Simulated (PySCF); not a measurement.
CH2NO, charge -1, singlet, at a GFN2-xTB geometry (a state made from the parent by changing its charge). Base run: M062X/6-31G** (PySCF).

PySCF was given this input:
```python
from pyscf import gto, scf, dft

mol = gto.Mole()
mol.atom = '''
    N     0.894618   -0.770007   -0.053852
    C    -0.274141   -0.220657    0.049682
    O    -0.643587    0.970864    0.008445
    H     1.606458   -0.039875   -0.194280
    H    -1.075245   -1.013047    0.205591
'''
mol.basis = '6-31g**'
mol.charge = -1
mol.spin = 0
mol.verbose = 4
mol.build()

mf = dft.RKS(mol)
mf.xc = 'm062x'
mf.kernel()
mf.analyze()
```

The base run was repeated with changes; each row names its change, and settings that it needs were set with it.

| change | ΔE vs base (µEh) | SCF cycles | outcome |
|---|---|---|---|
| base | 0.0 | 10 | converged |
| level_shift = 0.5 (with mf.max_cycle = 100) | 0.0 | 15 | converged |
| diis = off; damp = 0.3 (with mf.diis_start_cycle = 200; with mf.max_cycle = 150) | 0.0 | 46 | converged |
| diis_space = 2 | 0.0 | 19 | converged |
| solver = newton; init_guess = 1e | 0.0 | - | converged |
| init_guess = atom | 0.0 | 10 | converged |
| init_guess = vsap | 0.0 | 10 | converged |
| damp = 0.5; diis_start_cycle = 5 | 0.0 | 11 | converged |
| conv_tol = 1e-4 | 1.0 | 6 | converged |
| conv_tol = 1e-7 | 0.0 | 8 | converged |
| diis_space = 20 | 0.0 | 10 | converged |
| level_shift = 0.3 (with mf.max_cycle = 100) | 0.0 | 12 | converged |
| diis = off (with mf.max_cycle = 100) | - | 100 | not converged |
